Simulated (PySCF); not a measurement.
Compound: C₅H₉OS (doublet state).
Cartesian coordinates in Å at the GFN2-xTB level; atoms count from 1:
```
atom  x, y, z in Å
C1     2.7994    0.6370    0.4783
O2     1.4104    0.4266    0.5487
C3     0.9169   -0.5448   -0.2613
C4    -0.3492   -0.9482   -0.2142
C5    -1.3674   -0.3961    0.7289
C6    -2.4505    0.3737   -0.0356
S7    -3.7021    1.0400    1.0656
H8     3.0103    1.5037    1.1019
H9     3.3524   -0.2269    0.8623
H10    3.1218    0.8399   -0.5482
H11    1.6209   -0.9844   -0.9603
H12   -0.6751   -1.7089   -0.9060
H13   -1.8445   -1.2096    1.2815
H14   -0.8805    0.2732    1.4384
H15   -2.0111    1.2132   -0.5769
H16   -2.9594   -0.2795   -0.7470
```

As a line formula: `[S]CC/C=C\OC` [radical].

The calculation used PySCF, UKS B3LYP, pcH-1 on C H O S, non-relativistic, mean-field spin-orbit, GIAO. The structure is a single GFN2-xTB conformer in the gas phase; no vibrational or solvent corrections. A GFN2-xTB geometry isn't a minimum of the functional, and hyperfine couplings can be far from their values at a DFT geometry, by a factor of two or more for some ions and for spin on atoms past the first row.

Output of the driver script. Atoms in this output count from 0.

```
UKS, coarse grid
  cycle   1  E = -669.24502467  |g| = 4.17e-01
  cycle   2  E = -669.19226411  |g| = 5.81e-01
  cycle   3  E = -669.31504115  |g| = 9.12e-02
  cycle   4  E = -669.31789078  |g| = 3.81e-02
  cycle   5  E = -669.31846221  |g| = 1.71e-02
  cycle   6  E = -669.31861626  |g| = 6.24e-03
  cycle   7  E = -669.31864566  |g| = 1.45e-03
  cycle   8  E = -669.31865208  |g| = 1.03e-03
  cycle   9  E = -669.31865643  |g| = 7.37e-04
UKS, final grid
  cycle   1  E = -669.31863812  |g| = 7.62e-04
  cycle   2  E = -669.31864392  |g| = 8.19e-04
  cycle   3  E = -669.31864640  |g| = 6.90e-04
  cycle   4  E = -669.31866591  |g| = 6.85e-04
  cycle   5  E = -669.31871602  |g| = 7.18e-04
  cycle   6  E = -669.31871709  |g| = 6.60e-04
  cycle   7  E = -669.31876142  |g| = 7.86e-04
  cycle   8  E = -669.31880478  |g| = 1.03e-03
  cycle   9  E = -669.31878874  |g| = 8.19e-04
  cycle  10  E = -669.31882439  |g| = 5.00e-03
  cycle  11  E = -669.31882845  |g| = 3.89e-03
  cycle  12  E = -669.31883608  |g| = 2.96e-03
  cycle  13  E = -669.31884551  |g| = 1.86e-03
  cycle  14  E = -669.31884948  |g| = 4.93e-04
  cycle  15  E = -669.31885000  |g| = 3.49e-04
  cycle  16  E = -669.31885010  |g| = 6.69e-05
  cycle  17  E = -669.31885011  |g| = 9.96e-06
E = -669.31885011 Eh   <S^2> = 0.7527 (exact 0.7500)
g shifts (ppm)      1          2          3
  rmc          -217       -217       -217
  gc            -16         53         29
  oz_so         119      19225     739908
  total        -114      19072     739738
hyperfine (MHz)  atom isotope    a_iso     a_fc   dipolar eigenvalues
    0   13C       0.00       0.00     -0.08     -0.07      0.15
    1   17O      -0.07      -0.07     -0.16      0.04      0.12
    2   13C       0.11       0.11     -0.27     -0.12      0.38
    3   13C      -1.24      -1.24     -0.40     -0.18      0.58
    4   13C      -1.30      -1.30     -0.81     -0.65      1.45
    5   13C     -15.28     -15.28     -3.44     -1.88      5.32
    6   33S      15.71      15.71    -88.59    -87.52    176.11
    7    1H      -0.00      -0.00     -0.27     -0.26      0.53
    8    1H       0.03       0.03     -0.22     -0.21      0.44
    9    1H       0.02       0.02     -0.24     -0.24      0.48
   10    1H      -0.15      -0.15     -0.39     -0.39      0.77
   11    1H       0.63       0.63     -0.96     -0.72      1.68
   12    1H      -0.77      -0.77     -2.57     -2.33      4.91
   13    1H      -0.81      -0.81     -2.73     -2.48      5.22
   14    1H      66.67      66.67     -5.13     -2.42      7.55
   15    1H      92.32      92.32     -5.62     -2.11      7.73
```

Problem. The SCF converged. Why should these EPR parameters still be doubted?

Solution. The largest g shift is +0.740, past the limit of 0.03 at which the run flags a species of elements up to argon. The orbital-Zeeman/spin–orbit term is second order, a sum of spin–orbit matrix elements over excitation energies, so it grows and becomes less reliable as an excited state comes close; a shift this large should be checked with a method that treats spin–orbit coupling variationally or among several states. The contact and dipolar couplings don't rest on that expansion, but they belong to the state that the SCF found, and a close-lying state with the spin in another orbital would have other couplings; no stability test was run. The run left out the spin–orbit part of the hyperfine coupling.

Problem. Where is the spin in this solution (atoms counted from 1)?

Solution. The largest Mulliken spin population is on S7 (+0.98). The unrestricted determinant has ⟨S²⟩ = 0.7527 (exact 0.7500), so spin contamination is small. 

Problem. Average a_iso over equivalent nuclei, turn it into first-order splittings with g = 2.0023, and give the multiplets for abundant isotopes (0.05 mT or more).

Solution. 
| nuclei (from 1) | isotope | I | position | a_iso (MHz) | \|a\| (mT) | splits into |
| --- | --- | --- | --- | --- | --- | --- |
| H15/H16 | 1H | 1/2 | 2 bonds from S7 | 79.5 | 2.84 | 1:2:1 triplet |

Nuclei that the bonding pattern makes equivalent are averaged, as if the motion that swaps them (rotation, inversion, ring flip) were fast. The 1H value of +79.5 MHz is a mean of couplings from 66.7 to 92.3 MHz in this one geometry, not an average over conformers.

Time and hardware: the PySCF run behind this (16 atoms in its input) took 91 s on one thread of Arm Neoverse V2, with a peak memory of 0.96 GiB. The host was shared, so the time is rough.
